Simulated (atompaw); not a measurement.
# Tc (Z = 43): PAW (atompaw) pseudisation with PBE, scalar-relativistic reference atom.

technetium, PAW, made with atompaw 4.2.0.5 (PBE, scalar-relativistic). Core [Kr], reference 4d5 5s1 5p0 (charge +1). Waves: 5s (bound): rc 2.90 bohr; 5s channel at 0.3 Ry: rc 3.00 bohr; 5p (bound, empty): rc 3.00 bohr; 5p channel at 0.75 Ry: rc 3.00 bohr; 4d (bound): rc 3.00 bohr; 4d channel at -0.7 Ry: rc 3.00 bohr. Local part: bessel scheme, radius 2.05 bohr. Core correction: smooth core density matched at 1.55 bohr. Augmentation charge: sinc compensation charge, radius 3.00 bohr; PAW radius 3.00 bohr; waves and projectors: custom polynom vanderbiltortho.

All-electron outer shells of the reference configuration (PBE, scalar-relativistic, ld1.x):

```csv
shell,level (eV),outermost node (bohr),outermost maximum (bohr)
4p,-52.92,0.51,1.03
4d,-14.10,0.50,1.27
5s,-11.39,1.27,2.62
5p,-6.87,1.44,3.24
```

Q: Is a potential produced?

A: No. atompaw 4.2.0.5 stopped with "atompaw: The overlap operator has at least one negative eigenvalue!": the overlap operator built from these waves and projectors is not positive definite.

Run time: the atompaw run behind this lasted 1.8 s of wall time on one thread (processor not recorded).
